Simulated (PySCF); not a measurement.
An unknown gives this computed stick spectrum. Computed with TDDFT wB97X-D/def2-SVPD, vertical, gas phase, core orbitals frozen in the response in PySCF 2.14.0, density-fitted response routines. Geometries: PBE0-D3(BJ)/def2-SVP, one conformer each.

```json
{"state": "S1", "E (eV)": "5.36", "f": "0.835"}
{"state": "S2", "E (eV)": "5.75", "f": "0.0004"}
{"state": "S3", "E (eV)": "6.61", "f": "0.0003"}
{"state": "S4", "E (eV)": "6.69", "f": "0.0000"}
{"state": "S5", "E (eV)": "6.83", "f": "0.018"}
{"state": "S6", "E (eV)": "7.18", "f": "0.032"}
{"state": "S7", "E (eV)": "7.23", "f": "0.028"}
{"state": "S8", "E (eV)": "7.40", "f": "0.0020"}
{"state": "S9", "E (eV)": "7.49", "f": "0.042"}
{"state": "S10", "E (eV)": "7.73", "f": "0.0002"}
```

Triplets computed (Tamm–Dancoff): 3.07, 5.09, 5.70, 6.57 eV.

Orbital energies (eV): HOMO-3 -11.68, HOMO-2 -10.93, HOMO-1 -10.49, HOMO -7.68, LUMO 1.24, LUMO+1 1.80, LUMO+2 2.05.

Task: Which structure fits? All have the formula C5H10OSi.
A. `CC#CC[SiH2]OC`
B. `C=C/C=C(/C)O[SiH3]`
C. `C=C[C@@H]1CO[SiH2]C1`
D. `O(C)[C@@H]1C=CC[SiH2]1`

Result: B. Its S1, at 5.36 eV, is the lowest among the candidates; the nearest of the others has S1 at 6.22 eV. S1 is HOMO→LUMO (97%). Löwdin shares by element: HOMO carbon 76% or more (atoms not listed hold the other 24%); LUMO carbon 75% or more (atoms not listed hold the other 25%). At the same level the other candidates give, for their lowest levels:
- `CO[C@@H]1C=CC[SiH2]1`: 6.22 eV (f 0.025); 6.71 eV (f 0.028); 6.86 eV (f 0.005); 7.17 eV (f 0.156); 7.39 eV (f 0.012); T1 4.41 eV; HOMO -8.73, LUMO 1.95 eV
- `CC#CC[SiH2]OC`: 6.43 eV (f 0.000); 6.61 eV (f 0.020); 6.71 eV (f 0.001); 6.81 eV (f 0.002); 7.02 eV (f 0.010); T1 5.40 eV; HOMO -8.84, LUMO 2.12 eV
- `C=C[C@@H]1CO[SiH2]C1`: 7.15 eV (f 0.006); 7.27 eV (f 0.585); 7.55 eV (f 0.066); 7.70 eV (f 0.008); 7.80 eV (f 0.035); T1 4.48 eV; HOMO -9.34, LUMO 1.79 eV

Conformer computed: `[CH2:1]=[CH:2]/[CH:3]=[C:4](/[CH3:5])[O:6][SiH3:7]`: C1–C2–C3–C4 180°, C3–C4–O6–Si7 170°.

Run times: 4 timed runs behind this (TDDFT wB97X-D/def2-SVPD; inputs of 17 atoms) took 93 s to 3.9 min of wall time each, on one thread of Arm Neoverse V1 or Arm Neoverse V2. The hosts were shared with other jobs, which can slow a run.
